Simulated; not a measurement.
Rh, configuration [Kr] 4d8 5s1.

All-electron calculation, Dirac Kohn-Sham, PBE, spin-unpolarised, spherical densities, finite nucleus; open shells are shared between the two j in proportion to 2j + 1; Fermi nuclear charge, rms radius 4.4945 fm. Program: a radial shooting solver on a logarithmic mesh with Libxc functionals.

Energy parts (Ry):
| part | energy |
|---|---|
| total | -9569.88218 |
| kinetic | 9976.60276 |
| electron-nucleus | -23168.15823 |
| Hartree | 3899.26588 |
| exchange-correlation | -277.59259 |

Orbitals (lengths in bohr, moments of r in powers of bohr; <r^-3> diverges for s and p1/2):
1s1/2: occ. 2; eigenvalue (Ry) -1692.336; <r> 0.03263; <r^2> 0.001438
2s1/2: occ. 2; eigenvalue (Ry) -245.2910; <r> 0.1416; <r^2> 0.02368
2p1/2: occ. 2; eigenvalue (Ry) -227.1093; <r> 0.1203; <r^2> 0.01777
2p3/2: occ. 4; eigenvalue (Ry) -216.4801; <r^-3> 3021; <r> 0.1252; <r^2> 0.01911
3s1/2: occ. 2; eigenvalue (Ry) -43.83497; <r> 0.3904; <r^2> 0.1746
3p1/2: occ. 2; eigenvalue (Ry) -36.71835; <r> 0.3830; <r^2> 0.1708
3p3/2: occ. 4; eigenvalue (Ry) -34.88981; <r^-3> 527.7; <r> 0.3938; <r^2> 0.1802
3d3/2: occ. 4; eigenvalue (Ry) -22.29154; <r^-3> 79.62; <r> 0.3683; <r^2> 0.1623
3d5/2: occ. 6; eigenvalue (Ry) -21.93094; <r^-3> 75.34; <r> 0.3718; <r^2> 0.1652
4s1/2: occ. 2; eigenvalue (Ry) -6.05965; <r> 0.9804; <r^2> 1.090
4p1/2: occ. 2; eigenvalue (Ry) -3.90096; <r> 1.061; <r^2> 1.292
4p3/2: occ. 4; eigenvalue (Ry) -3.61463; <r^-3> 82.59; <r> 1.092; <r^2> 1.370
4d3/2: occ. 3.2; eigenvalue (Ry) -0.45413; <r^-3> 6.583; <r> 1.576; <r^2> 3.106
4d5/2: occ. 4.8; eigenvalue (Ry) -0.42534; <r^-3> 6.118; <r> 1.604; <r^2> 3.226
5s1/2: occ. 1; eigenvalue (Ry) -0.31610; <r> 3.307; <r^2> 12.72

The highest occupied level is 5s1/2 at -4.301 eV. The density falls to 0.001 e/bohr^3 at r = 4.42 bohr. The electron density at the nucleus is 1.21e+05 e/bohr^3.

Run time: the calculation behind this took 0.13 s (wall time) on one thread (processor not recorded).
